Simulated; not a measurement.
B, configuration [He] 2s1.75 2p1 3p0.25 (fractional occupations, a model configuration).

Calculated with a radial shooting solver on a logarithmic mesh with Libxc functionals: Dirac Kohn-Sham, PBE, spin-unpolarised, spherical densities, point nucleus; open shells are shared between the two j in proportion to 2j + 1.

Energy parts (eV):
| part | energy |
|---|---|
| total | -666.976 |
| kinetic | 664.830 |
| electron-nucleus | -1534.486 |
| Hartree | 304.402 |
| exchange-correlation | -101.722 |

Orbitals (lengths in bohr, moments of r in powers of bohr):
orbital       occ.  eigenvalue (eV)    <1/r>     <r>    <r^4>   <r^2>  small-component weight
1s1/2            2        -182.9809    4.656  0.3293  0.05797  0.1473                2.89e-04
2s1/2         1.75         -11.1894   0.7518   1.907    36.35   4.366                2.91e-05
2p1/2     0.333333          -5.2429   0.6264   2.152    82.61   5.929                2.14e-05
2p3/2     0.666667          -5.2392   0.6260   2.153    82.73   5.934                2.14e-05
3s1/2            0          -0.9291   0.1434   9.244    17050   100.1                1.95e-06
3p1/2    0.0833333          -0.4994  0.09614   12.88    55250   188.4                9.47e-07
3p3/2     0.166667          -0.4993  0.09612   12.89    55270   188.5                9.47e-07

The highest occupied level is 3p3/2 at -0.499 eV. The configuration is held as typed, so some empty levels lie below it. The density falls to 0.001 e/bohr^3 at r = 3.78 bohr. Summed over all electrons, <r^2> = 60.98 bohr^2, which gives a Langevin (diamagnetic) susceptibility term of -48.3 x 10^-6 cm^3/mol.

Run time: the run behind this took 0.16 s (wall time) on one thread (processor not recorded).
